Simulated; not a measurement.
TiF4(dme) (C₄H₁₀F₄O₂Ti), relaxed as a singlet with RKS PBE0-D4/def2-SVP, starting from the GFN2-xTB geometry. Force threshold 0.03 eV/Å.

Start:

```xyz
21

Ti    0.298   -1.710   -0.036
F     1.763   -1.040    0.625
F    -1.311   -1.550   -0.677
O     0.583    0.128   -1.265
C    -0.084    0.165   -2.520
C     0.394    1.279   -0.459
C    -0.786    1.062    0.504
O    -0.585   -0.122    1.260
C     0.029    0.078    2.527
H     0.312    0.988   -3.127
H    -1.167    0.270   -2.404
H     0.131   -0.791   -3.000
H     1.322    1.398    0.113
H     0.229    2.167   -1.083
H    -0.913    1.928    1.167
H    -1.707    0.897   -0.069
H    -0.620    0.695    3.161
H     1.016    0.542    2.434
H     0.141   -0.916    2.963
F    -0.028   -2.848    1.216
F     0.982   -2.620   -1.330
```

Q: Estimate the energy that the relaxation releases and the steps that it takes.

A: 4.0 kcal/mol, in 5 steps; 32 s on 6 threads of Intel Xeon on a shared host. No frequencies were taken in this run, so the end may be a saddle point.

Q: Does the start keep its bonding and symmetry?

A: By distances, no bond broke or formed. The bond that changes most is Ti1–O4, from 2.23 to 2.31 Å (atoms count from 1). Point group C2 at the start, C2 at the end, both within 0.05 Å.

Q: Predict the relaxed structure.

A: 
Cartesian coordinates in Å:
```
Ti 0.3099 -1.7943 -0.0375
F 1.7765 -1.0608 0.6712
F -1.3222 -1.5687 -0.7271
O 0.5576 0.1464 -1.2696
C -0.0950 0.1893 -2.5238
C 0.3857 1.2847 -0.4444
C -0.7854 1.0661 0.4923
O -0.5664 -0.0983 1.2684
C 0.0390 0.1060 2.5304
H 0.3065 1.0233 -3.1225
H -1.1866 0.2860 -2.4148
H 0.1259 -0.7606 -3.0253
H 1.3213 1.4020 0.1218
H 0.2349 2.1855 -1.0630
H -0.9353 1.9400 1.1484
H -1.7116 0.8923 -0.0750
H -0.6152 0.7326 3.1586
H 1.0357 0.5648 2.4373
H 0.1484 -0.8839 2.9896
F -0.0370 -2.9416 1.2234
F 1.0133 -2.7108 -1.3382
```
Bond lengths: 4 × C–O 1.41 to 1.42 Å; 4 × F–Ti 1.74 to 1.79 Å; 2 × O–Ti 2.31 Å; 1 × C–C 1.52 Å; 10 × C–H 1.10 Å.
